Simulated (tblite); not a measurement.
Species: C3H5F2OS2Si (doublet state).
Atom-mapped SMILES: `[F:1][CH:2]([F:3])[O:4][C@@H:5]1[CH2:6][S:7][SiH:8][S:9]1` (hydrogens: H10 on C2; H11 on C5; H12, H13 on C6; H14 on Si8)

Computed geometry: GFN2-xTB, gas phase. This method treats the open shell by occupation alone, without spin polarisation.

(1) Give the optimised bond lengths and angles.

## Answers

(1) 
```json
{"bond": "F1–C2", "length (pm)": "133.3", "order": "single"}
{"bond": "C2–F3", "length (pm)": "135.7", "order": "single"}
{"bond": "C2–O4", "length (pm)": "135.6", "order": "single"}
{"bond": "O4–C5", "length (pm)": "140.3", "order": "single"}
{"bond": "C5–C6", "length (pm)": "151.7", "order": "single"}
{"bond": "C6–S7", "length (pm)": "181.0", "order": "single"}
{"bond": "S7–Si8", "length (pm)": "216.2", "order": "single"}
{"bond": "Si8–S9", "length (pm)": "217.0", "order": "single"}
{"bond": "C5–S9", "length (pm)": "184.2", "order": "single"}
{"bond": "C2–H10", "length (pm)": "110.6", "order": "single"}
{"bond": "C5–H11", "length (pm)": "109.8", "order": "single"}
{"bond": "C6–H12", "length (pm)": "109.0", "order": "single"}
{"bond": "C6–H13", "length (pm)": "108.9", "order": "single"}
{"bond": "Si8–H14", "length (pm)": "145.3", "order": "single"}
```

Orders are formal, as drawn. A selection of angles:
```json
{"angle": "F1–C2–F3", "degrees": "106.6"}
{"angle": "F1–C2–O4", "degrees": "108.1"}
{"angle": "F1–C2–H10", "degrees": "109.2"}
{"angle": "F3–C2–O4", "degrees": "111.1"}
{"angle": "F3–C2–H10", "degrees": "107.4"}
{"angle": "O4–C2–H10", "degrees": "114.2"}
{"angle": "C2–O4–C5", "degrees": "115.2"}
{"angle": "O4–C5–C6", "degrees": "106.9"}
{"angle": "O4–C5–S9", "degrees": "110.2"}
{"angle": "O4–C5–H11", "degrees": "110.7"}
{"angle": "C6–C5–S9", "degrees": "111.6"}
{"angle": "C6–C5–H11", "degrees": "110.9"}
{"angle": "S9–C5–H11", "degrees": "106.5"}
{"angle": "C5–C6–S7", "degrees": "111.0"}
{"angle": "C5–C6–H12", "degrees": "110.0"}
{"angle": "C5–C6–H13", "degrees": "109.3"}
{"angle": "S7–C6–H12", "degrees": "109.9"}
{"angle": "S7–C6–H13", "degrees": "107.3"}
{"angle": "H12–C6–H13", "degrees": "109.2"}
{"angle": "C6–S7–Si8", "degrees": "93.8"}
{"angle": "S7–Si8–S9", "degrees": "99.6"}
{"angle": "S7–Si8–H14", "degrees": "107.3"}
{"angle": "S9–Si8–H14", "degrees": "107.3"}
{"angle": "C5–S9–Si8", "degrees": "96.2"}
```

Dihedral angles: F1–C2–O4–C5 -174° (antiperiplanar); C2–O4–C5–C6 -173° (antiperiplanar); O4–C5–C6–S7 180° (antiperiplanar); C5–C6–S7–Si8 50° (synclinal); C6–S7–Si8–S9 -24° (synperiplanar); S7–Si8–S9–C5 -1° (synperiplanar); O4–C5–S9–Si8 151° (antiperiplanar).

The 2 C–O bonds span 1.356 Å (C2–O4, drawn single) to 1.403 Å (O4–C5, drawn single), a spread of 0.047 Å. Of the pairs four or more bonds apart, S9···H10 is among the closest relative to their van der Waals radii: 2.66 Å, 89 % of the sum of Bondi's values. The 5-membered ring C5–C6–S7–Si8–S9 has internal angles of 93.8° to 111.6° (sum 512°, against 540° for a flat polygon); it is puckered, 0.24 Å rms from its mean plane, widest ring torsion 60°. The 2 C–S bonds span 1.810 Å (C6–S7, drawn single) to 1.842 Å (C5–S9, drawn single), a spread of 0.032 Å. The C–F distances run from 1.333 Å (F1–C2, drawn single) to 1.357 Å (C2–F3, drawn single), a spread of 0.024 Å. Si8 (silicon bonded to 2 S and H) is pyramidal (angles 107.3°, 107.3° and 99.6°, sum 314.3°, 0.74 Å off the plane of its three neighbours).

Point group: C1 (no symmetry element, even within 0.4 Å). Its GFN2-xTB frequencies are all real (lowest 38 cm⁻¹).

One conformer stands for the species.

Wall times with 14 atoms in the input: GFN2-xTB harmonic vibrations run, 0.65 s; GFN2-xTB geometry optimisation, 1.3 s. They ran on one thread of Arm Neoverse V1. This isn't a like-for-like benchmark. The hosts were shared with other jobs.
